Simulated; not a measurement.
The gradient vanishes at this geometry of H2N (charge +1) (point group C2v).

```xyz
3

N     -0.0041     0.2266     0.0062
H     -0.9891    -0.1315     0.0030
H      0.9931    -0.0951    -0.0092
```
Charge +1, spin multiplicity 1.

Q: A frequency calculation with PBE/def2-TZVP, unrestricted as run follows. What does it show?

A: Minimum. Modes (cm⁻¹): 624, 3109, 3345. At this level the state lies 15.4 kcal/mol above the end found at multiplicity 3. With <S²> = 0.97, this M_S = 0 solution mixes singlet and triplet and is not a pure singlet.
